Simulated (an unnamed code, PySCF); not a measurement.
This unnamed-code input computes a CCSD(T)/cc-pVDZ energy for triplet BH₃NH₃ at a distorted geometry, on an unrestricted reference (the ground state of ammonia borane is a closed-shell singlet):

Unnamed-code input:
```yaml
crystal:
  periodic: [false, false, false]
  atoms:
    - {symbol: B, position_ang: [-0.81529244, 0.05062749, 0.12459122]}
    - {symbol: N, position_ang: [0.70866285, -0.07591415, -0.00727392]}
    - {symbol: H, position_ang: [-1.43644041, -0.13852978, -0.96916970]}
    - {symbol: H, position_ang: [-1.31670471, 0.94637580, -0.62650059]}
    - {symbol: H, position_ang: [-1.41064413, -0.19461223, 1.10905927]}
    - {symbol: H, position_ang: [1.02090447, -1.06805327, 0.19048835]}
    - {symbol: H, position_ang: [1.19861233, 0.54212873, 0.69906683]}
    - {symbol: H, position_ang: [1.06009472, 0.19095240, -0.97498284]}
basis:
  gaussian:
    orbitals: cc-pVDZ
magnetization: {spin_polarized: true, initial_magnetization: 2}
correlation: {method: ccsd_t, electrons: outside_noble_gas}
```

### Question
Write the same calculation for PySCF and say what it gives.

### Answer

```python
from pyscf import gto, scf, mp, cc as ccmod

mol = gto.M(
    atom='''
    B    -0.81529244    0.05062749    0.12459122
    N     0.70866285   -0.07591415   -0.00727392
    H    -1.43644041   -0.13852978   -0.96916970
    H    -1.31670471    0.94637580   -0.62650059
    H    -1.41064413   -0.19461223    1.10905927
    H     1.02090447   -1.06805327    0.19048835
    H     1.19861233    0.54212873    0.69906683
    H     1.06009472    0.19095240   -0.97498284
    ''',
    basis='cc-pvdz',
    charge=0,
    spin=2,
    verbose=4,
)

mf = scf.UHF(mol)
mf.conv_tol = 1e-10
mf.max_cycle = 100
mf.kernel()
mo, _, stable, _ = mf.stability(return_status=True)
if not stable:
    mf.kernel(mf.make_rdm1(mo, mf.mo_occ))
mp2 = mp.MP2(mf, frozen=2).run()
cc = ccmod.CCSD(mf, frozen=2)
cc.max_cycle = 100
cc.kernel()
et = cc.ccsd_t()
print(f'E(CCSD(T)) = {cc.e_tot + et:.9f}')
```
It gives -82.73559 Eh, and the unnamed code -82.73559 Eh, a difference of 0.00 mEh, from the treatment of integrals.
